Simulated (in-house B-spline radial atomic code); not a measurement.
Settings and results of a run for the fermium ion Fm⁺. Computed with a radial B-spline atomic code at the basis-set limit: Dirac-Kohn-Sham LDA VWN5, spherical fractional occupations, Fermi nucleus of rms radius 5.88517 fm, inside a hard spherical wall at 2.86 bohr.

Command:
```bash
python run_scf.py task.json out
```
Settings (nuclear radius in fm, mass in u):
```
Z                100
configuration    [Rn] 5f13
hamiltonian      dirac
method           lda,vwn
spin_polarised   False
nucleus          fermi
rms_radius       5.88517
atomic_mass      257.09511
speed_of_light   137.035999084
wall_radius      2.86
```

Output (hartree, bohr):
```
 radial grid: 59 intervals, B-splines of order 8, outer radius 2.86 bohr

 iter        energy (Eh)    residual
    1      -34858.774362    2.28e+00
    2      -34857.985066    3.76e-01
    3      -34861.971956    1.28e-01
    4      -34862.550347    4.20e-02
    5      -34862.415202    6.80e-02
    6      -34862.618476    1.27e-02
    7      -34862.625034    1.35e-03
    8      -34862.625118    8.00e-05
    9      -34862.625119    1.34e-06
   10      -34862.625119    3.51e-08

 total energy                    -34862.62512
 kinetic                           44858.1633
 electron-nucleus                 -92085.8528
 Hartree                           12910.2509
 exchange-correlation               -545.1865

 first-order corrections (not in the total)
   Gaunt                            57.2465
   retardation                      -5.9720
   frequency dependence             -1.4906
   self-energy                      49.2179
   Uehling                         -14.0839
   Wichmann-Kroll                    0.8179

 orbital      occ     eigenvalue          <r>       <r^2>       <1/r>     <1/r^3>       r_max    small
 1s1/2      2.000     -5219.1544    0.0120159 0.000205442     143.289           -    0.006928  1.55e-01
 2s1/2      2.000     -1006.6612    0.0495092  0.00298038     36.9922           -     0.04257  3.72e-02
 2p1/2      2.000      -975.3646    0.0395168  0.00200574     37.0795           -     0.02952  3.75e-02
 2p3/2      4.000      -760.7443    0.0508963  0.00316071     25.1145     48028.8     0.03956  3.05e-02
 3s1/2      2.000      -260.1966     0.129492   0.0193664     13.3123           -      0.1208  1.29e-02
 3p1/2      2.000      -245.4795     0.120877   0.0171977      13.251           -      0.1111  1.29e-02
 3p3/2      4.000      -194.9640     0.141233   0.0232209     10.0689     12359.6      0.1308  1.08e-02
 3d3/2      4.000      -171.6407     0.121138   0.0172276     9.97627     2220.12     0.09981  1.07e-02
 3d5/2      6.000      -161.9251     0.126988   0.0188038     9.39526     1619.23      0.1049  1.03e-02
 4s1/2      2.000       -68.8826      0.27938   0.0883139     5.71445           -      0.2677  4.84e-03
 4p1/2      2.000       -62.0024     0.276094   0.0869759     5.61391           -      0.2627  4.75e-03
 4p3/2      4.000       -48.2831     0.315034    0.112756     4.51997     3413.31      0.3001  3.95e-03
 4d3/2      4.000       -37.3688     0.308589      0.1097     4.34991     586.363      0.2865  3.73e-03
 4d5/2      6.000       -34.9324     0.319729    0.117521     4.14426     414.595      0.2969  3.55e-03
 5s1/2      2.000       -15.3911     0.567678    0.360718     2.59835           -      0.5442  1.69e-03
 5p1/2      2.000       -12.5368     0.584374    0.384013     2.48818           -      0.5548  1.59e-03
 5p3/2      4.000        -8.9729     0.667344    0.500532     2.06431     879.145      0.6296  1.28e-03
 4f5/2      6.000       -20.5325     0.302361    0.106273     3.90734     107.564      0.2474  3.21e-03
 4f7/2      8.000       -19.8558     0.307674    0.109886     3.83034     99.4487      0.2518  3.13e-03
 5d3/2      4.000        -4.7966     0.732046    0.609944     1.84001     128.605      0.6668  1.05e-03
 5d5/2      6.000        -4.2747     0.761357    0.659977     1.75457     88.7876      0.6906  9.81e-04
 6s1/2      2.000        -1.8348        1.267     1.78173     1.05471           -       1.158  3.85e-04
 6p1/2      2.000        -1.0012       1.3776     2.09657    0.950136           -       1.259  3.17e-04
 6p3/2      4.000        -0.4431       1.5408     2.58818    0.817259     137.739       1.472  2.51e-04
 5f5/2      5.571         0.2150      1.07592     1.36553     1.22038     11.7235      0.8303  5.08e-04
 5f7/2      7.429         0.2848      1.10253      1.4301      1.1863     10.4838      0.8496  4.83e-04
```

Run time, properties included: 0.97 s on 1 thread of Arm Neoverse V1, with other jobs on the host.

For the Dirac Hamiltonian the kinetic term is c α·p + (β - 1)c².
